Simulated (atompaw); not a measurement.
**Fr: PAW (atompaw) pseudisation with LDA (PW92), scalar-relativistic reference atom.**

atompaw 4.2.0.5 input, output lines left out:

```
Fr 87
LDA-PW scalarrelativistic loggrid 2001 logderivrange -3 5 201
7 7 6 4 0 0
7 0 0.5
7 1 0
6 2 0.5
0 0 0
c
c
c
c
c
c
v
c
c
c
c
v
v
c
c
c
v
c
2
3.00 2.55 3.00 1.55
y
1.15
n
n
y
0.35
n
custom polynom2 7 10 vanderbiltortho besselshape
bessel
3.00
3.00
3.00
3.00
3.00
3.00
```

All-electron outer shells of the reference configuration (LDA (PW92), scalar-relativistic, ld1.x):

| shell | level (eV) | outermost node (bohr) | outermost maximum (bohr) |
| --- | --- | --- | --- |
| 5d | -57.99 | 0.47 | 0.91 |
| 6s | -28.97 | 0.88 | 1.58 |
| 6p | -12.61 | 1.01 | 1.93 |
| 7s | -2.50 | 2.11 | 4.47 |
| 7p | -0.85 | 2.80 | 7.00 |
| 6d | -0.51 | 1.29 | 4.20 |

Results:

```
Cutoffs needed                                           : 18 Ry and 40 Ry (the cutoffs (Ry, on a coarse ladder) from which the occupation-weighted sum of valence levels, in a spherical-Bessel basis at the reference potential, stays within 10 and 1 mRy of its value at 400 Ry)
Ghost test                                               : ghost state, extra bound levels that the all-electron valence spectrum of the same l lacks: s at -26.9 eV; a true bound ghost makes a file unfit for plane-wave use (spherical-Bessel basis up to 400 Ry, 20 bohr box)
Lowest eigenvalue of the overlap operator                : 0.43 (s channel)
Overlap eigenvalues printed by atompaw (projector basis) : 0.709, 1.09, 2.03, 1.17e+03, 2.08e+04, 3.33e+04
Share of each valence orbital outside the PAW sphere     : 7s 93 %, 6p 16 %, 7p 98 %, 6d 90 %
```

Generation and tests took about 14 s on one core of a shared server CPU.
